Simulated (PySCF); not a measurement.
Ga(H)(OH)2(PH3) (GaH6O2P), SMILES P.[OH][GaH][OH] (of its parts, which are bonded in the computed structure), neutral, multiplicity 1.

The structure is a stationary point at PBE-D3(BJ)/def2-SVP. The structure was generated by enumeration; whether it is a known compound was not checked. Other conformers were not sampled.

Two levels are set side by side: TDA-PBE/def2-SVPD (PySCF) and TDA-PBE0/def2-SVPD (PySCF). Vertical, same geometry. The lowest singlet is HOMO→LUMO 74 %, HOMO→LUMO+1 16 % with PBE and HOMO→LUMO 82 % with the other functional; states are paired by order. Differences are taken from unrounded values.

| quantity | TDA-PBE0 | TDA-PBE | TDA-PBE minus TDA-PBE0 |
|---|---|---|---|
| lowest singlet excitation (eV) | 6.47 | 5.50 | -0.97 |
| lowest triplet excitation (TDA) (eV) | 5.71 | 5.11 | -0.60 |
| first bright state (f over 0.05) (eV) | 6.73 | 5.99 | -0.74 |
| its oscillator strength | 0.08 | 0.14 | 0.05 |

A lower first singlet is the usual sign of a functional without exact exchange. Differences between two approximate levels are no errors against the true value.

Rough cost on one machine, each run with all the roots and properties that it gave: TDA-PBE0 against TDA-PBE about 2 times.
